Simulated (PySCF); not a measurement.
B(Me)2(OH)(NH3) (C₂H₁₀BNO), SMILES CB(C)O.N (of its parts, which are bonded in the computed structure), neutral, multiplicity 1. Atoms are numbered in the order given.

```xyz
15

B     -0.1498     0.0411     0.0857
C     -0.0741     1.6456    -0.0679
H      0.9176     2.0767     0.1584
H     -0.7864     2.1114     0.6329
H     -0.3675     1.9858    -1.0775
C      0.3151    -0.5518     1.5167
H      1.3218    -0.2203     1.8263
H      0.3127    -1.6586     1.5567
H     -0.3754    -0.2082     2.3056
O     -1.3723    -0.5009    -0.4460
H     -1.6738    -1.2437     0.0810
N      1.0255    -0.5250    -1.0291
H      1.0892    -1.5430    -1.0038
H      1.9535    -0.1337    -0.8684
H      0.7113    -0.2532    -1.9613
```

The structure is a stationary point at PBE0-D3(BJ)/def2-SVP. The structure was generated by enumeration; whether it is a known compound was not checked. The values are those of a single conformer.

Computed with PBE0-D3(BJ)/def2-SVP run with PySCF.

Harmonic, unscaled wavenumbers; measured fundamentals usually lie a few per cent lower.

Computed harmonic wavenumbers and intensities:
| mode | ν (cm⁻¹) | IR (km/mol) | Raman (Å⁴/amu) | depolarisation | moving atoms (share of kinetic energy) |
|---|---|---|---|---|---|
| 1 | 161 | 0.2 | 0.0 | – | H 99 % |
| 2 | 196 | 0.2 | 0.0 | – | H 98 % |
| 3 | 212 | 1.5 | 0.1 | 0.66 | H 95 % |
| 4 | 235 | 9.1 | 0.3 | 0.69 | H 38 %, O 28 %, C 23 %, N 10 % |
| 5 | 260 | 7.7 | 0.4 | 0.74 | H 40 %, C 26 %, N 20 %, O 12 % |
| 6 | 294 | 43.0 | 0.7 | 0.69 | H 65 %, C 14 %, N 12 % |
| 7 | 321 | 7.8 | 0.2 | 0.06 | H 45 %, O 19 %, C 17 %, B 11 %, N 8 % |
| 8 | 363 | 6.8 | 0.5 | 0.74 | H 38 %, O 21 %, C 18 %, N 17 % |
| 9 | 392 | 11.2 | 1.3 | 0.75 | H 59 %, C 13 %, O 12 %, N 9 % |
| 10 | 482 | 54.1 | 1.4 | 0.58 | B 35 %, H 32 %, N 22 % |
| 11 | 685 | 6.1 | 3.2 | 0.35 | H 69 %, C 19 %, N 9 % |
| 12 | 688 | 4.8 | 4.8 | 0.19 | H 55 %, C 32 % |
| 13 | 778 | 1.0 | 2.3 | 0.71 | H 65 %, C 28 % |
| 14 | 786 | 20.0 | 3.0 | 0.42 | H 54 %, O 17 %, N 15 % |
| 15 | 834 | 7.3 | 2.4 | 0.70 | H 72 %, C 22 % |
| 16 | 863 | 5.0 | 2.4 | 0.70 | H 55 %, C 22 %, O 20 % |
| 17 | 952 | 141.6 | 1.9 | 0.72 | H 60 %, B 19 %, C 14 % |
| 18 | 991 | 99.0 | 3.6 | 0.45 | H 54 %, B 29 %, C 13 % |
| 19 | 1192 | 187.3 | 1.5 | 0.67 | B 50 %, H 35 %, O 11 % |
| 20 | 1211 | 53.1 | 3.8 | 0.51 | B 51 %, H 38 % |
| 21 | 1242 | 177.9 | 7.0 | 0.22 | H 83 %, N 17 % |
| 22 | 1319 | 59.4 | 0.8 | 0.43 | H 68 %, C 24 % |
| 23 | 1324 | 100.3 | 0.3 | 0.37 | H 57 %, C 27 %, B 15 % |
| 24 | 1435 | 0.4 | 21.6 | 0.75 | H 96 % |
| 25 | 1446 | 0.2 | 11.0 | 0.74 | H 95 % |
| 26 | 1451 | 0.9 | 5.9 | 0.75 | H 96 % |
| 27 | 1458 | 0.4 | 22.0 | 0.75 | H 95 % |
| 28 | 1609 | 19.7 | 6.4 | 0.75 | H 95 % |
| 29 | 1619 | 25.1 | 6.2 | 0.73 | H 95 % |
| 30 | 3011 | 35.5 | 104.0 | 0.05 | H 96 % |
| 31 | 3024 | 15.3 | 173.0 | 0.01 | H 97 % |
| 32 | 3094 | 39.3 | 75.5 | 0.65 | H 91 %, C 9 % |
| 33 | 3104 | 47.2 | 82.0 | 0.74 | H 91 %, C 9 % |
| 34 | 3123 | 15.9 | 52.9 | 0.73 | H 91 %, C 9 % |
| 35 | 3130 | 33.4 | 112.5 | 0.69 | H 91 %, C 9 % |
| 36 | 3485 | 5.7 | 122.4 | 0.00 | H 98 % |
| 37 | 3620 | 30.8 | 60.3 | 0.74 | H 92 %, N 8 % |
| 38 | 3630 | 30.4 | 49.9 | 0.75 | H 92 %, N 8 % |
| 39 | 3935 | 26.9 | 94.5 | 0.24 | H 94 % |
